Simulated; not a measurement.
The numbers below are computed, except where a source is named.
The astatine ion At62+, configuration [Ar] 3d5 (the NIST ground configuration). Level of theory: Dirac Kohn-Sham, LB94 model potential, spin-unpolarised, spherical densities, finite nucleus; open shells fill j = l - 1/2 first; Fermi nuclear charge, rms radius 5.5391 fm (a radial shooting solver on a logarithmic mesh with Libxc functionals).

Unscreened Slater integrals over Kohn-Sham orbitals (hartree). Large and small components are both included. Empty in this configuration: 4s1/2.

\begin{tabular}{lr}
integral & value \\ \hline
F0(3d5/2,3d5/2) & 6.2464 \\
F2(3d5/2,3d5/2) & 3.2305 \\
F4(3d5/2,3d5/2) & 2.0900 \\
F0(3d5/2,3d3/2) & 6.3426 \\
F2(3d5/2,3d3/2) & 3.2588 \\
G2(3d5/2,3d3/2) & 3.1723 \\
G4(3d5/2,3d3/2) & 2.0511 \\
F0(3d5/2,3p3/2) & 5.7669 \\
F2(3d5/2,3p3/2) & 2.7466 \\
G1(3d5/2,3p3/2) & 2.8498 \\
G3(3d5/2,3p3/2) & 1.9250 \\
F0(3d5/2,3p1/2) & 6.0825 \\
G3(3d5/2,3p1/2) & 2.1642 \\
F0(3d5/2,4s1/2) & 3.6660 \\
G2(3d5/2,4s1/2) & 0.36180 \\
F0(3d3/2,3d3/2) & 6.4456 \\
F2(3d3/2,3d3/2) & 3.2950 \\
F0(3d3/2,3p3/2) & 5.8414 \\
F2(3d3/2,3p3/2) & 2.7324 \\
G1(3d3/2,3p3/2) & 2.7741 \\
G3(3d3/2,3p3/2) & 1.8728 \\
F0(3d3/2,3p1/2) & 6.1720 \\
G1(3d3/2,3p1/2) & 3.3216 \\
F0(3d3/2,4s1/2) & 3.6894 \\
G2(3d3/2,4s1/2) & 0.35704 \\
F0(3p3/2,3p3/2) & 5.4930 \\
F2(3p3/2,3p3/2) & 2.7260 \\
F0(3p3/2,3p1/2) & 5.7450 \\
G2(3p3/2,3p1/2) & 2.7137 \\
F0(3p3/2,4s1/2) & 3.5832 \\
G1(3p3/2,4s1/2) & 0.38404 \\
F0(3p1/2,3p1/2) & 6.0538 \\
F0(3p1/2,4s1/2) & 3.6584 \\
G1(3p1/2,4s1/2) & 0.38962 \\
F0(4s1/2,4s1/2) & 2.9414 \\
\end{tabular}

Cost: the calculation behind this took 0.14 s of wall time on one thread (processor not recorded).
